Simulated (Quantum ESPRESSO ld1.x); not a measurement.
The americium ion Am+, configuration [Rn] 5f6 7s1 7p1 (not the ground configuration).

Method: Dirac Kohn-Sham, PBEsol, spin-unpolarised, spherical densities, point nucleus; open shells fill j = l - 1/2 first; computed with ld1.x of Quantum ESPRESSO 7.5.

Energy parts (eV):
| part | energy |
|---|---|
| total | -830309 |
| kinetic | 1038554 |
| electron-nucleus | -2162402 |
| Hartree | 307162 |
| exchange-correlation | -13624 |

Orbitals (lengths in bohr, moments of r in powers of bohr; r(max) is where P^2 peaks; r(90%) holds 90 % of the orbital's charge):
orbital  occ.  eigenvalue (eV)      <r>  r(max)  r(90%)      <r^2>  small-component weight
1s1/2       2          -125309  0.01299  0.0076  0.0242  0.0002383                1.38e-01
2s1/2       2         -23699.2  0.05372   0.046  0.0852   0.003493                3.27e-02
2p1/2       2         -22869.0  0.04333   0.033  0.0737   0.002392                3.28e-02
2p3/2       4         -18372.3  0.05398   0.042  0.0878   0.003554                2.73e-02
3s1/2       2         -6051.73   0.1401   0.131   0.207    0.02263                1.13e-02
3p1/2       2         -5675.77   0.1314   0.121   0.199    0.02028                1.12e-02
3p3/2       4         -4630.86   0.1505   0.140   0.226    0.02636                9.60e-03
3d3/2       4         -4045.88   0.1295   0.107   0.201    0.01970                9.49e-03
3d5/2       6         -3837.94   0.1351   0.112   0.209    0.02130                9.10e-03
4s1/2       2         -1578.65   0.3037   0.291   0.435     0.1043                4.14e-03
4p1/2       2         -1408.01   0.3015   0.286   0.437     0.1036                4.03e-03
4p3/2       4         -1131.06   0.3389   0.321   0.489     0.1305                3.41e-03
4d3/2       4         -862.553   0.3342   0.308   0.495     0.1287                3.20e-03
4d5/2       6         -812.215   0.3452   0.318   0.510     0.1371                3.05e-03
4f5/2       6         -458.689   0.3314   0.269   0.512     0.1282                2.71e-03
4f7/2       8         -445.208   0.3367   0.273   0.519     0.1322                2.65e-03
5s1/2       2         -364.077   0.6263   0.598   0.884     0.4387                1.38e-03
5p1/2       2         -296.259   0.6492   0.613   0.923     0.4734                1.28e-03
5p3/2       4         -227.983   0.7289   0.685    1.04     0.5965                1.05e-03
5d3/2       4         -129.215   0.8082   0.737    1.17     0.7419                8.52e-04
5d5/2       6         -119.046   0.8361   0.760    1.22     0.7940                8.03e-04
5f5/2       6         -14.8829    1.255   0.944    2.01      1.930                3.90e-04
5f7/2       0         -13.6366    1.293   0.959    2.08      2.059                3.71e-04
6s1/2       2         -62.2985    1.375    1.26    1.95      2.112                3.37e-04
6p1/2       2         -42.3344    1.530    1.37    2.20      2.631                2.71e-04
6p3/2       4         -31.1176    1.771    1.57    2.56      3.529                2.02e-04
7s1/2       1         -10.9686    3.500    3.11    5.02      13.68                5.14e-05
7p1/2       1          -7.2457    4.229    3.74    6.09      20.02                3.43e-05
7p3/2       0          -6.0330    4.792    4.28    6.88      25.66                2.76e-05

The highest occupied level is 7p1/2 at -7.246 eV. The configuration is held as typed, so some empty levels lie below it. The density falls to 0.001 e/bohr^3 at r = 5.06 bohr. Summed over all electrons, <r^2> = 85.35 bohr^2, which gives a Langevin (diamagnetic) susceptibility term of -67.6 x 10^-6 cm^3/mol.

Timing: the run behind this took 1.2 s of wall time on one thread (processor not recorded).
